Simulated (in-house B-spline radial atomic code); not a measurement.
# Lr III (Lr2+): [Ar] 3d10 4s1 4p6 4d10 4f14 5s2 5p6 5d10 5f14 6s2 6p6 7s2 (with a hole in an inner shell)

All numbers are computed (Dirac-Hartree-Fock, average of configuration; Fermi nucleus of rms radius 5.94651 fm) with an all-electron radial atomic-structure program (B-spline basis), not measured.

Z_r = [3n² - l(l+1)]/(2<r>); Z_e = n√(-2ε); the last column is Slater's effective charge. Values are occupation-weighted means over j. An effective charge above Z reflects the relativistic contraction of the inner shells.

```csv
shell,electrons,ε (eV),<r> (bohr),Z_r,Z_e,Slater
1s,2,-154270,0.01143,131.22,106.48,102.70
2s,2,-30404,0.04703,127.59,94.54,98.85
2p,6,-24870,0.04526,110.48,85.51,98.85
3s,2,-8079.3,0.1233,109.47,73.11,91.75
3p,6,-6541,0.1289,96.95,65.78,91.75
3d,10,-5122.4,0.1202,87.38,58.21,81.85
4s,1,-2277.8,0.2657,90.33,51.76,75.60
4p,6,-1750.7,0.2871,80.10,45.37,75.60
4d,10,-1223.5,0.2991,70.21,37.93,64.85
4f,14,-744.98,0.2871,62.69,29.60,53.45
5s,2,-571.75,0.5358,69.99,32.41,46.20
5p,6,-399.68,0.6029,60.54,27.10,46.20
5d,10,-212.26,0.6979,49.44,19.75,32.85
6s,2,-107.57,1.167,46.27,16.87,14.35
6p,6,-61.521,1.442,36.76,12.76,14.35
5f,14,-47.311,0.9252,34.05,9.32,21.45
7s,2,-22.114,2.96,24.83,8.92,4.85
```

The least bound orbital is 7s1/2 at -22.11 eV, and it is also the most diffuse (<r> = 2.96 bohr). The part-filled 4s shell lies below the filled 7s shell in orbital energy.

Spin-orbit splittings of the orbital energies (j = l + 1/2 above j = l - 1/2 when positive): 2p 6839 eV, 3p 1636 eV, 3d 304.9 eV, 4p 457.2 eV, 4d 80.51 eV, 4f 22.65 eV, 5p 122.3 eV, 5d 18.65 eV, 6p 22.01 eV, 5f 3.163 eV.

For the 1s electron the small component carries 16.7 % of the norm, the zero-frequency Breit interaction raises the level by 764.9 eV, self-energy by 565.2 eV, and vacuum polarisation lowers it by 169.1 eV.

Run time: the run behind this took 2 s (wall time) on one thread (processor not recorded).
